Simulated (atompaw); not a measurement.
**Se (Z = 34): PAW (atompaw) pseudisation with PBEsol, scalar-relativistic reference atom.**

atompaw 4.2.0.5 input, output lines left out:

```
Se 34
GGA-PBESOL scalarrelativistic loggrid 1500 logderivrange -3 5 201
4 4 3 0 0 0
4 1 4
0 0 0
c
c
c
v
c
c
v
c
1
1.65 1.50 1.45 1.15
y
-0.25
n
y
4.2
n
bloechl besselshape
bessel
```

All-electron outer shells of the reference configuration (PBEsol, scalar-relativistic, ld1.x):

```csv
shell,level (eV),outermost node (bohr),outermost maximum (bohr)
3p,-152.76,0.21,0.50
3d,-53.12,–,0.45
4s,-17.29,0.70,1.51
4p,-6.51,0.74,1.80
```

**Question.** Does the generator finish with these settings?

**Answer.** No. atompaw 4.2.0.5 stopped with "atompaw: The overlap operator has at least one negative eigenvalue!": the overlap operator built from these waves and projectors is not positive definite.

Cost: the atompaw run behind this lasted 15 s of wall time on one thread (processor not recorded).
